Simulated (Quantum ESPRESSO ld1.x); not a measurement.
Pu LXXIII, 22 electrons, occupied as [Ar] 3d4. All-electron calculation, Dirac Kohn-Sham, relativistic LDA (MacDonald-Vosko exchange, VWN5 correlation), spin-unpolarised, spherical densities, point nucleus; open shells fill j = l - 1/2 first. Program: ld1.x of Quantum ESPRESSO 7.5.

Spin-orbit splittings of the eigenvalues, e(l+1/2) - e(l-1/2), with zeta = 2 splitting/(2l+1) and mean radii in bohr:

shell,occ.,splitting (eV),zeta (eV),<r> j=l-1/2,<r> j=l+1/2
2p,6,4241,2828,0.04412,0.05439
3p,6,1094,729.3,0.1279,0.1441
3d,4,231.2,92.49,0.1229,0.1277

The run behind this needed 0.64 s of wall time on one thread (processor not recorded).
